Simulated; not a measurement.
`BS[SiH](C)Cl` + `[AlH2][O]C=S` → `C[SiH](Cl)OC=S` + `B[S][AlH2]`  (redistribution)

Program: an electronic-structure code. Geometries: PBE0-D4/def2-TZVP. ΔE: electronic, gas phase. CCSD(T)/CBS adds triple-zeta CCSD(T) − MP2 to the extrapolated MP2 energy (def2 sets, frozen cores). Functionals use def2-TZVPP. One conformer a species, not always the lowest.

`BS[SiH](C)Cl`:

Cartesian coordinates in Å:
```
B -1.079 1.868 -0.594
S -0.961 1.248 1.063
Si -0.375 -0.762 0.562
C 1.365 -0.827 -0.068
Cl -0.510 -1.862 2.295
H -1.370 3.016 -0.728
H -0.878 1.164 -1.539
H -1.351 -1.321 -0.400
H 1.456 -0.243 -0.986
H 2.054 -0.421 0.675
H 1.649 -1.861 -0.281
```

`[AlH2][O]C=S`:

```xyz
7

Al    0.859    0.333   -1.106
O    -0.601    0.154   -0.205
C    -0.852   -0.296    1.010
S    -2.315   -0.384    1.682
H     2.193   -0.112   -0.392
H     0.678    0.926   -2.548
H     0.038   -0.623    1.560
```

`C[SiH](Cl)OC=S`:

```xyz
11

C     0.065   -0.417   -1.858
Si   -0.525   -0.417   -0.117
Cl   -2.201    0.745    0.104
O     0.704    0.232    0.804
C     0.655    0.767    2.021
S     1.951    1.175    2.878
H    -0.690   -0.851   -2.517
H     0.982   -1.006   -1.942
H     0.275    0.602   -2.191
H    -0.854   -1.754    0.420
H    -0.361    0.923    2.397
```

`B[S][AlH2]`:

```xyz
7

B     0.518   -0.114   -1.450
S     0.106   -1.331   -0.209
Al   -0.508    0.014    1.427
H     0.413    1.056   -1.236
H     0.904   -0.519   -2.504
H    -0.465    1.574    1.202
H    -0.969   -0.680    2.770
```

```tsv
species	ωB97X-V energy (Eh)
`BS[SiH](C)Cl`	-1214.42680
`[AlH2][O]C=S`	-755.69663
`C[SiH](Cl)OC=S`	-1302.29810
`B[S][AlH2]`	-667.82719
```

Question: Work out ΔE.

Answer: ΔE = (-1302.29810) + (-667.82719) − (-1214.42680) − (-755.69663) = -0.00186 Eh = -1.2 kcal/mol. CCSD(T)/CBS gives -1.3 kcal/mol.

Largest T1 diagnostic among the species: 0.018.

In def2-TZVPP, CCSD(T) changes the Hartree–Fock value by +1.8 kcal/mol (the triples alone add +0.3 kcal/mol) and MP2 changes it by +2.3 kcal/mol. From PBE to PBE0 (25 % exact exchange), in def2-TZVPP and without D4, ΔE moves by −0.7 kcal/mol.

Wall times of runs on species here (7 to 11 atoms): PBE0-D4/def2-TZVPP single point (4 runs), 1.1 to 3.6 s each; wB97X-V/def2-TZVPP single point (4 runs), 2.6 to 8.5 s each; PBE0-D4/def2-TZVP relaxation (4 runs), 11 to 73 s each; PBE0-D4/def2-TZVP vibrational analysis (3 runs), 33 s to 1.8 min each; CCSD(T)/def2-TZVPP single point (4 runs), 13 s to 3 min each. They ran on 2 to 4 threads of various AMD EPYC, Arm Neoverse and Intel Xeon processors (where recorded). Some hosts were shared, so the times are rough. The program was a development build.
